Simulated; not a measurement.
`OC(F)[TeH]` + `C[SiH](O)F` → `C[Si](O)(F)[TeH]` + `OCF`  (formal exchange of groups at a Te–C bond)

Computed with an electronic-structure code on PBE0-D4/def2-TZVP structures; ΔE is electronic, products minus reactants. CBS: MP2 limit from def2 TZ/QZ plus the TZ coupled-cluster correction, frozen cores. DFT in def2-TZVPP. B3LYP here is the variant with VWN-RPA as its local correlation; programs differ in this. Elements past krypton have def2 core potentials. For Te outer-core shells are correlated without core-valence functions, which leaves a few kJ/mol of doubt a bond. Each species was taken in one conformer, which may not be the lowest.

```tsv
level	ΔE (kJ/mol)	difference from CCSD(T)/CBS
PBE-D4	-103.3	4.3
r2SCAN-D4	-104.8	2.8
PBE0-D4	-111.7	-4.1
B3LYP-D4	-104.3	3.3
ωB97X-V	-107.1	0.5
ωB97M-V	-107.2	0.4
B2PLYP	-103.7	3.9
PBE	-100.5	7.1
r2SCAN	-104.0	3.6
PBE0	-108.9	-1.3
B3LYP	-99.8	7.8
HF/def2-TZVPP	-115.1	-7.5
MP2/def2-TZVPP	-110.5	-2.9
SCS-MP2/def2-TZVPP	-106.1	1.5
CCSD/def2-TZVPP	-107.2	0.4
CCSD(T)/def2-TZVPP	-104.8	2.8
HF/def2-QZVPP	-114.7	-7.1
MP2/def2-QZVPP	-112.0	-4.4
SCS-MP2/def2-QZVPP	-107.8	-0.2
HF/CBS(def2)	-114.6	-7.0
MP2/CBS(def2)	-113.3	-5.7
CCSD/CBS(def2)	-110.0	-2.4
CCSD(T)/CBS	-107.6	0
```

Largest T1 diagnostic among the species: 0.012.

In def2-TZVPP, CCSD(T) changes the Hartree–Fock value by +10.3 kJ/mol (the triples alone add +2.4 kJ/mol) and MP2 changes it by +4.6 kJ/mol. The D4 term adds −4.5 kJ/mol with B3LYP and −2.8 kJ/mol with PBE0; it sums over pairs of atoms, weighted by their polarisabilities, and B3LYP, whose exchange is more repulsive, gets the larger term. From PBE to PBE0 (25 % exact exchange), in def2-TZVPP and without D4, ΔE moves by −8.5 kJ/mol.

CCSD(T)/CBS has its own doubt, a few kJ/mol and more with outer-core shells, so smaller differences from it don't rank the levels.

Wall-clock times of runs on species here (6 to 10 atoms): PBE-D4/def2-TZVPP single point (4 runs), 0.85 to 2.5 s each; B3LYP-D4/def2-TZVPP single point (4 runs), 1.1 to 3.9 s each; wB97X-V/def2-TZVPP single point (4 runs), 2.6 to 6.5 s each; wB97M-V/def2-TZVPP single point (4 runs), 3.1 to 9 s each; PBE0-D4/def2-TZVP relaxation (4 runs), 6.5 to 35 s each; CCSD(T)/def2-TZVPP single point (4 runs), 7.5 s to 3.1 min each. They ran on 2 to 4 threads of AMD EPYC 9R14 (where recorded). Some hosts were shared, and the program was a development build.
